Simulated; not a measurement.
Start from `CC[O][InH2]` and change one atom or group to get `CCO[SiH2]Cl`.

PBE0-D4/def2-TZVP geometries, multiplicity 1. Each molecule was computed in one conformer, which needn't be the lowest.

Elements past krypton have def2 core potentials.

```csv
property,`CC[O][InH2]`
"ideal-gas entropy at 298 K and 1 bar (rigid rotor, harmonic PBE0-D4/def2-TZVP) / J/(mol·K)",352
LUMO energy (B3LYP/def2-TZVPP) / eV,-1.74
HOMO energy (PBE/def2-TZVPP) / eV,-5.87
size of the dipole moment (PBE/def2-TZVPP) / D,1.27
HOMO–LUMO gap (B3LYP/def2-TZVPP) / eV,5.29
HOMO–LUMO gap (PBE/def2-TZVPP) / eV,3.71
```

(1) Give the same properties after the change, and the shifts. (Best estimate.)

Results:

(1) The calculation gave: 
```json
{"property": "ideal-gas entropy at 298 K and 1 bar (rigid rotor, harmonic PBE0-D4/def2-TZVP) / J/(mol·K)", "`CCO[SiH2]Cl`": "362", "shift": "10"}
{"property": "LUMO energy (B3LYP/def2-TZVPP) / eV", "`CCO[SiH2]Cl`": "0.35", "shift": "2.09"}
{"property": "HOMO energy (PBE/def2-TZVPP) / eV", "`CCO[SiH2]Cl`": "-7.03", "shift": "-1.16"}
{"property": "size of the dipole moment (PBE/def2-TZVPP) / D", "`CCO[SiH2]Cl`": "1.62", "shift": "0.35"}
{"property": "HOMO–LUMO gap (B3LYP/def2-TZVPP) / eV", "`CCO[SiH2]Cl`": "8.68", "shift": "3.39"}
{"property": "HOMO–LUMO gap (PBE/def2-TZVPP) / eV", "`CCO[SiH2]Cl`": "6.71", "shift": "3.00"}
```

With PBE0 the HOMO falls by 1.32 eV and the LUMO rises by 2.02 eV, so the gap widens by about 3.34 eV. PBE moves the HOMO by -1.16 eV and ωB97M-V by -1.31 eV. The zero-point energy changes by 22.6 kJ/mol with +3 modes. Dipoles are sizes alone; their direction can turn. Modes under 60 cm⁻¹, often nearly free rotors, make the harmonic entropy too high.

B3LYP here is the variant with VWN-RPA as its local correlation; programs differ in this.

Positive LUMOs are unbound, so they and the gaps depend on the basis.

Wall times of runs on species here (11 to 12 atoms): PBE0-D4/def2-TZVPP single point (2 runs), 4.4 to 6 s each; B97M-V/def2-TZVPP single point (2 runs), 12 to 19 s each; wB97M-V/def2-TZVPP single point (2 runs), 17 to 22 s each; PBE0-D4/def2-TZVP relaxation (2 runs), 29 to 99 s each; PBE0-D4/def2-TZVP vibrational analysis (2 runs), 5.1 to 5.3 min each. They ran on 2 to 4 threads of Arm Neoverse N1 (where recorded). Some hosts were shared, and the program was a development build.
